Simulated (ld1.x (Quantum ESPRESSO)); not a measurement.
Building the ultrasoft potential for iron (Fe) (PBE, scalar-relativistic).

ld1.x (Quantum ESPRESSO) 7.5 input, shortened:

```
&input
   title='Fe', zed=26., rel=1, dft='PBE', iswitch=3,
   config='[Ar] 3d6 4s2 4p0 4f-2'
 /
 &inputp
   pseudotype=3, tm=.true., lloc=-1, rcloc=1.85,
   nlcc=.true., new_core_ps=.true.
 /
7
4S  1  0   2.00   0.00  1.40  1.85  0.0
4S  1  0   0.00   0.05  1.40  1.85  0.0
3P  2  1   6.00   0.00  1.40  1.50  0.0
4P  3  1   0.00   0.00  1.40  1.50  0.0
3D  3  2   6.00   0.00  1.60  1.80  0.0
3D  3  2   0.00   4.00  1.60  1.80  0.0
4F  4  3  -2.00   0.05  1.70  1.95  0.0
 &test
   configts(1)='3p6 3d6 4s2 4p0'
 /
```

Q: Does this generation succeed?

A: No. ld1.x (Quantum ESPRESSO) 7.5 stopped with "run_pseudo: Errors in PS-KS equation": the pseudo-atom solver did not find the valence states with the expected number of nodes, which is the usual sign of a ghost state. Before that it printed "Warning: n=1, l=0 expected 0 nodes, found 1".

The run behind this lasted 1.3 s of wall time on one thread (processor not recorded).
